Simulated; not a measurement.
**Reading a saddle point**

A first-order saddle point of CH$_{8}$F$_{2}$Si, closed shell, PBE0-D4/def2-TZVP, with one imaginary mode of 1138i cm⁻¹:

```xyz
12
angstrom
Si -0.7247 -0.5308 -0.7093
C -0.0353 0.0144 1.1714
H 0.1968 -1.0920 -1.7140
H -1.2849 -1.7524 -0.0455
H -1.9345 0.2139 -1.1104
H 1.1899 0.9974 -0.9505
F 0.1695 1.2457 -1.2965
H 0.9638 0.0617 0.3535
F 2.0046 0.4564 -0.3036
H 0.4933 0.8641 1.6199
H 0.0317 -0.8658 1.8022
H -1.0702 0.3872 1.1828
```

Basis: def2-TZVPP and def2-QZVPP; cores frozen in the correlated methods. Extrapolation: Hartree–Fock as exp(−7.88 √X), correlation as X^−2.97.

(1) Which contacts change along the imaginary mode, and what lies on either side? (A judgement: the text doesn't fix the answer.)

(2) Which side is lower, and how far does the saddle lie above each? (To be estimated.)

The T1 diagnostic stays at or below 0.012.

Answers

(1) The calculation gives: The step is CH₆Si ([CH3][SiH3]) + HF + HF → SiH₃F ([F][SiH3]) + CH₄ + HF, with the molecules in contact on both sides. Shortening one way: Si1–F7, C2–H8, H6–F9; lengthening the same way: Si1–C2, H6–F7, H8–F9.
```json
{"pair": "Si1–F7", "one side (Å)": "4.09", "saddle (Å)": "2.07", "other side (Å)": "1.62"}
{"pair": "C2–H8", "one side (Å)": "3.19", "saddle (Å)": "1.29", "other side (Å)": "1.09"}
{"pair": "H6–F9", "one side (Å)": "1.72", "saddle (Å)": "1.17", "other side (Å)": "0.93"}
{"pair": "Si1–C2", "one side (Å)": "1.86", "saddle (Å)": "2.08", "other side (Å)": "3.80"}
{"pair": "H6–F7", "one side (Å)": "0.93", "saddle (Å)": "1.11", "other side (Å)": "1.78"}
{"pair": "H8–F9", "one side (Å)": "0.94", "saddle (Å)": "1.29", "other side (Å)": "2.63"}
```

(2) Computed: The side with Si1–F7, C2–H8, H6–F9 short is lower by 122.5 kJ/mol; the saddle lies 310.7 kJ/mol above it and 188.1 kJ/mol above the other (CCSD(T) at an estimated basis limit (MP2 extrapolated from triple and quadruple zeta, plus CCSD(T) − MP2 in triple zeta); electronic energies).

Labels in which every atom is bracketed show which atoms are joined, not bond orders.

For scale, one of the runs: CCSD(T)/def2-TZVPP, 247 basis functions (an equivalent command: `dft run in.yaml --threads 4`). The run took 2.5 min on 4 CPU threads (shared host), with 5.2 GiB of host memory at its peak.
